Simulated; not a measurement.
Reactions of BClH6Si2, SMILES `B[SiH2][SiH2]Cl`.

Computed with an electronic-structure code on PBE0-D4/def2-TZVP structures; ΔE is electronic, products minus reactants. CBS: MP2 limit from def2 TZ/QZ plus the TZ coupled-cluster correction, frozen cores. This one scheme is used for every species, atoms too. No spin–orbit coupling; open shells (•) take unrestricted orbitals. Spin–orbit coupling would lower the free atoms: a little for B, Cl, Si. Each species was taken in one conformer, which may not be the lowest. Close contacts that the SMILES don't draw, and that count in the energies: Cl···B 2.28 Å in `B[SiH2][SiH2]Cl`.

Task: Order these by ΔE at CCSD(T)/CBS, lowest first. (Estimate.)
A. `B[SiH2][SiH2]Cl` + CH₃OH → `CO[SiH2][SiH2]Cl` + BH₃
B. `B[SiH2][SiH2]Cl` + SiH₄ → `B[SiH2][SiH2][SiH3]` + HCl
C. `B[SiH2][SiH2]Cl` + H–F → `F[SiH2][SiH2]Cl` + BH₃
D. `B[SiH2][SiH2]Cl` + `N[SiH3]` → `B[SiH2]N[SiH3]` + `[SiH3]Cl`
E. `B[SiH2][SiH2]Cl` + H₂ → `[SiH3][SiH2]Cl` + BH₃
F. `B[SiH2][SiH2]Cl` → B• + Cl• + 6 H• + 2 Si•
G. `B[SiH2][SiH2]Cl` → `B[SiH]([SiH3])Cl`
H. `B[SiH2][SiH2]Cl` + `C#N` → `BC#N` + `[SiH3][SiH2]Cl`

Result: C (-31.5 kcal/mol), A (-23.5 kcal/mol), H (-16.8 kcal/mol), D (-12.6 kcal/mol), E (-8.6 kcal/mol), G (-1.8 kcal/mol), B (+17.7 kcal/mol), F (+713.6 kcal/mol).

Largest T1 diagnostic: 0.014, for `B[SiH2][SiH2][SiH3]`.

Wall times of runs on species here (2 to 13 atoms): PBE0-D4/def2-TZVP relaxation (17 runs), 0.15 to 78 s each; PBE0-D4/def2-TZVP vibrational analysis (16 runs), 0.15 s to 3.5 min each. They ran on 2 to 4 threads of various AMD EPYC and Arm Neoverse processors (where recorded). Some hosts were shared with other jobs. The program was a development build.
